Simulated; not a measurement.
Calculated with an electronic-structure code (gas phase, PBE0-D4/def2-TZVP geometries, no zero-point term in ΔE). CCSD(T)/CBS adds triple-zeta CCSD(T) − MP2 to the extrapolated MP2 energy (def2 sets, frozen cores). DFT in def2-TZVPP. B3LYP here is the variant with VWN-RPA as its local correlation; programs differ in this. def2 core potentials past Kr. For I outer-core shells are correlated without core-valence functions, which leaves a few kJ/mol of doubt a bond. Each species was taken in one conformer, which may not be the lowest.

Reaction (formal exchange of groups at the Si–C bond): `CC[SiH](F)I` + `CCO` → `F[SiH2]I` + `CCC(C)O`

`CC[SiH](F)I`:

```xyz
11

C    -1.210    0.768    0.016
C     0.047    0.252    0.710
Si    1.194   -0.727   -0.368
F     1.672    0.175   -1.597
I     0.064   -2.682   -1.288
H    -0.961    1.413   -0.830
H    -1.827    1.348    0.706
H    -1.818   -0.055   -0.364
H    -0.209   -0.380    1.568
H     0.640    1.084    1.110
H     2.408   -1.197    0.336
```

`CCO`:

```xyz
9

C     0.219    0.035    0.886
C    -0.261    0.349   -0.515
O     0.285   -0.516   -1.489
H    -0.183    0.754    1.604
H     1.310    0.069    0.935
H    -0.106   -0.962    1.199
H     0.056    1.353   -0.807
H    -1.359    0.334   -0.551
H     0.039   -1.417   -1.263
```

`F[SiH2]I`:

Z-matrix (Å, degrees):
```
Si
F 1 1.592
I 1 2.422 2 109.3
H 1 1.476 2 108.3 3 -118.6
H 1 1.477 2 108.3 3 118.6
```

`CCC(C)O`:

Z-matrix (Å, degrees):
```
C
C 1 1.519
H 1 1.094 2 111.8
H 1 1.092 2 111.3 3 119.1
H 1 1.094 2 111.3 3 -120.9
C 2 1.522 1 113.7 3 64.4
H 2 1.096 1 110.1 3 -57.3
H 2 1.095 1 109.5 3 -174.5
O 6 1.419 2 111.8 1 -60.8
C 6 1.511 2 112.1 1 179.6
H 6 1.103 2 108.2 1 59.5
H 9 0.960 6 108.4 2 60.8
H 10 1.093 6 110.1 2 60.7
H 10 1.092 6 110.7 2 -59.4
H 10 1.091 6 110.5 2 -179.9
```

(1) Is it downhill or uphill in electronic energy at CCSD(T)/CBS, and by how much? (An estimate is asked.)

(2) What do these levels give: PBE0-D4, B3LYP-D4, ωB97X-V, ωB97M-V, PBE, r2SCAN, PBE0, B3LYP, HF/def2-TZVPP, CCSD/def2-TZVPP, MP2/CBS(def2), CCSD/CBS(def2)? (Estimate.)

Largest T1 diagnostic among the species: 0.009.

Results:

(1) The program gave: Uphill: ΔE = +32.1 kJ/mol.

(2) Computed: PBE0-D4 36.5, B3LYP-D4 36.6, ωB97X-V 31.9, ωB97M-V 34.3, PBE 35.9, r2SCAN 34.6, PBE0 35.1, B3LYP 34.1, HF/def2-TZVPP 29.3, CCSD/def2-TZVPP 30.2, MP2/CBS(def2) 34.3, CCSD/CBS(def2) 32.1 kJ/mol.

Wall-clock times of runs on species here (5 to 15 atoms): PBE0-D4/def2-TZVPP single point (4 runs), 1.4 to 5.5 s each on 2 to 4 threads; B3LYP-D4/def2-TZVPP single point (4 runs), 1.8 to 8.5 s each on 2 to 4 threads; wB97X-V/def2-TZVPP single point (4 runs), 3.3 to 13 s each on 2 to 4 threads; wB97M-V/def2-TZVPP single point (4 runs), 4.7 to 19 s each on 2 to 4 threads; CCSD(T)/def2-TZVPP single point (4 runs), 6.5 s to 2.8 min each on 2 to 4 threads, plus one NVIDIA H100 GPU for one of the runs; PBE0-D4/def2-TZVP vibrational analysis (3 runs), 22 s to 2.1 min each on 2 to 4 threads. They ran on AMD EPYC 7R13 or Intel Xeon 6975P-C (where recorded). Some hosts and some GPUs were shared, so the times are rough. The program was a development build.
